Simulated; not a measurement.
Results of a calculation; reference values are marked as such.
N, 7 electrons, occupied as [He] 2s2 2p3 (the NIST ground configuration).

Code: a radial shooting solver on a logarithmic mesh with Libxc functionals. Model: scalar-relativistic Kohn-Sham, PBE, spin-polarised, spherical densities, finite nucleus; open shells are filled with parallel spins first; Fermi nuclear charge, rms radius 2.5582 fm.

Energy parts (eV):
| part | energy |
|---|---|
| total | -1484.865 |
| kinetic | 1482.308 |
| electron-nucleus | -3494.397 |
| Hartree | 709.910 |
| exchange-correlation | -182.685 |

Orbitals (lengths in bohr, moments of r in powers of bohr; r(max) is where P^2 peaks):
\begin{tabular}{lrrrr}
orbital & occ. & eigenvalue (eV) & <1/r> & r(max) \\ \hline
1s up & 1 & -384.1757 & 6.633 & 0.1483 \\
1s down & 1 & -382.6551 & 6.649 & 0.1481 \\
2s up & 1 & -19.8768 & 1.115 & 1.008 \\
2s down & 1 & -15.3038 & 1.071 & 1.027 \\
2p up & 3 & -8.2990 & 0.9591 & 0.9623 \\
2p down & 0 & -4.1295 & 0.8730 & 1.008 \\
\end{tabular}

The highest occupied level is 2p up at -8.299 eV. Spin moment in Bohr magnetons: 3. Summed over all electrons, <r^2> = 12.58 bohr^2, which gives a Langevin (diamagnetic) susceptibility term of -9.96 x 10^-6 cm^3/mol. The electron density at the nucleus is 211.6 e/bohr^3 (large components only). For comparison, the ionisation energy in NIST's Atomic Spectra Database is 14.534 eV (measured). In exact Kohn-Sham theory the highest level is minus the ionisation energy, but local and semilocal functionals leave it too shallow, through self-interaction and a potential that decays too fast; potentials with the right tail come closer.

Timing: the calculation behind this took 0.13 s of wall time on one thread (processor not recorded).
